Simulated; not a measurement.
Consider the formal exchange of groups at a Zn–O bond: `[NH2][Zn][O]CF` + `FCC(F)(F)F` → `[NH2][Zn][CH2]F` + `FCOC(F)(F)F`.

Gas-phase electronic energies from the program, PBE0-D4/def2-TZVP geometries. CCSD(T)/CBS is the MP2 limit (def2-TZVPP, def2-QZVPP) plus CCSD(T) − MP2 in def2-TZVPP, frozen cores. DFT in def2-TZVPP. Scalar relativity is left out up to krypton. One conformer a species, not always the lowest.

| species | RPA@PBE/def2-TZVPP energy (Eh) |
| --- | --- |
| `[NH2][Zn][O]CF` | -2048.78230 |
| `FCC(F)(F)F` | -476.78223 |
| `[NH2][Zn][CH2]F` | -1973.52270 |
| `FCOC(F)(F)F` | -552.00465 |

Task: Work out ΔE.

Result: ΔE = (-1973.52270) + (-552.00465) − (-2048.78230) − (-476.78223) = 0.03718 Eh = +23.3 kcal/mol. CCSD(T)/CBS gives +24.3 kcal/mol.

Largest T1 diagnostic among the species: 0.015.

From BLYP to BHLYP (50 % exact exchange), in def2-TZVPP and without D4, ΔE moves by +2.0 kcal/mol. In def2-TZVPP, CCSD(T) changes the Hartree–Fock value by −1.9 kcal/mol (the triples alone add −0.3 kcal/mol) and MP2 changes it by −1.6 kcal/mol. Leaving LDA and LC-ωPBE aside and taking each functional with its dispersion term where it has one, the values, not all of them listed here, spread over 3.3 kcal/mol, from PBE-D4 to BHLYP-D4. LDA lies −1.7 kcal/mol from PBE without D4.

Wall times of runs on species here (8 to 9 atoms): PBE-D4/def2-TZVPP single point (4 runs), 1.6 to 3.1 s each on 2 to 4 threads; CCSD(T)/def2-TZVPP single point (2 runs), 2.3 to 5 min each on 4 threads. They ran on various AMD EPYC and Arm Neoverse processors (where recorded). Some hosts were shared with other jobs. The program was a development build.
